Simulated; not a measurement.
Species: Al₂H₆, charge 0, singlet. Al2H6 (SMILES [AlH3].[AlH3]).
B3LYP-D3(BJ)/def2-TZVP minimum from the program:
```xyz
8

Al     1.3033    -0.0050    -0.0012
Al    -1.3033     0.0050     0.0012
H      0.0044     1.1447    -0.0016
H      1.9950    -0.0056     1.4092
H      1.9924    -0.0096    -1.4129
H     -0.0044    -1.1447     0.0016
H     -1.9924     0.0096     1.4129
H     -1.9950     0.0056    -1.4092
```

Quantity: atomisation energy (electronic, to ground-state atoms), in kcal/mol. Radicals and triplets start from unrestricted determinants; spin-orbit coupling is neglected. CBS(X,Y): correlation extrapolated as X^-3, Hartree-Fock from the larger set. A bracket is a step between two methods taken in the basis named. The functionals are non-relativistic, so their misses hold any scalar relativity. Double hybrids freeze cores in their MP2 part. 'core' is core correlation in cc-pwCVTZ (1s frozen past Ne), 'X2C' scalar relativity in cc-pVTZ-DK, both at CCSD(T). For partners of very few electrons the exact lower level stands in for a higher one.

CCSD(T)/CBS(cc-pV(T+d)Z,cc-pV(Q+d)Z) + [CCSDT(Q) - CCSD(T)]/cc-pV(T+d)Z + core + X2C gives 464.5 kcal/mol.

### Question
What does PBE/def2-TZVPD give here, and how do the other levels compare?

### Answer
PBE gives 445.1 kcal/mol, 19.4 kcal/mol below it. Differences of the others: r2SCAN/def2-TZVPD -0.9; B3LYP/def2-TZVPD -6.2; PBE0/def2-TZVPD -15.7; wB97M-V/def2-TZVPD -1.0; B2PLYP/def2-TZVPD -10.9; CCSD(T)/CBS(cc-pV(T+d)Z,cc-pV(Q+d)Z) + core + X2C -0.1 kcal/mol. Nearer than PBE: r2SCAN/def2-TZVPD, B3LYP/def2-TZVPD, PBE0/def2-TZVPD, wB97M-V/def2-TZVPD, B2PLYP/def2-TZVPD, CCSD(T)/CBS(cc-pV(T+d)Z,cc-pV(Q+d)Z) + core + X2C.
